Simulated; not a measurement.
Reactions of `ClC1BC1`.

Isolated molecules relaxed with PBE0-D4/def2-TZVP; ΔE leaves out vibrations. CCSD(T)/CBS is the MP2 limit (def2-TZVPP, def2-QZVPP) plus CCSD(T) − MP2 in def2-TZVPP, frozen cores. This one scheme is used for every species, atoms too. Functionals use def2-TZVPP. Open shells (•) are unrestricted, without spin–orbit coupling. Spin–orbit coupling would lower the free atoms: a little for B, C, Cl. def2 core potentials past Kr. Bonds to Ge, I are less sure, by a few kJ/mol each and by 10 to 20 or more in all where they break to atoms, as the def2 sets lack core-valence functions. Scalar relativity is left out up to krypton. Each species was taken in one conformer, which may not be the lowest.

```json
{"reaction": "`ClC1BC1` + `F[SiH2]F` → `FB1CC1Cl` + `F[SiH3]`", "B2PLYP (eV)": "0.31", "PBE0-D4 (eV)": "0.26", "CCSD/CBS(def2) (eV)": "0.38"}
{"reaction": "`ClC1BC1` + HI → `IC1BC1` + HCl", "B2PLYP (eV)": "-0.28", "PBE0-D4 (eV)": "-0.28", "CCSD/CBS(def2) (eV)": "-0.33"}
{"reaction": "`ClC1BC1` → `BC(=C)Cl`", "B2PLYP (eV)": "-0.73", "PBE0-D4 (eV)": "-0.50", "CCSD/CBS(def2) (eV)": "-0.68"}
{"reaction": "`ClC1BC1` + H₂O → `OC1BC1` + HCl", "B2PLYP (eV)": "0.31", "PBE0-D4 (eV)": "0.32", "CCSD/CBS(def2) (eV)": "0.36"}
{"reaction": "`ClC1BC1` → `ClB1CC1`", "B2PLYP (eV)": "-1.63", "PBE0-D4 (eV)": "-1.63", "CCSD/CBS(def2) (eV)": "-1.60"}
{"reaction": "`ClC1BC1` + `[SH][Ge][SH]` → `SB1CC1Cl` + `[SH][GeH]`", "B2PLYP (eV)": "0.13", "PBE0-D4 (eV)": "0.09", "CCSD/CBS(def2) (eV)": "0.15"}
{"reaction": "`ClC1BC1` → B• + 2 C• + Cl• + 4 H•", "B2PLYP (eV)": "30.26", "PBE0-D4 (eV)": "31.05", "CCSD/CBS(def2) (eV)": "29.91"}
{"reaction": "`ClC1BC1` → `C=CBCl`", "B2PLYP (eV)": "-2.35", "PBE0-D4 (eV)": "-2.11", "CCSD/CBS(def2) (eV)": "-2.30"}
```

Q: Give the CCSD(T)/CBS values in the same order. (An estimate is asked.)

A: Computed: 0.37, -0.37, -0.70, 0.37, -1.60, 0.14, 30.39, -2.31 eV.

Largest T1 diagnostic: 0.015, for `[SH][GeH]`.

Wall times of runs on species here (2 to 9 atoms): PBE0-D4/def2-TZVPP single point (15 runs), 0.2 to 3.7 s each on 2 to 4 threads; PBE0-D4/def2-TZVP relaxation (15 runs), 0.65 to 61 s each on 2 to 4 threads; CCSD(T)/def2-TZVPP single point (15 runs), 0.25 s to 2.1 min each on 2 to 4 threads, plus one NVIDIA H100 GPU for one of the runs; PBE0-D4/def2-TZVP vibrational analysis (14 runs), 0.8 s to 2.5 min each on 2 to 4 threads. They ran on various AMD EPYC, Arm Neoverse and Intel Xeon processors (where recorded). Some hosts and some GPUs were shared, and the program was a development build.
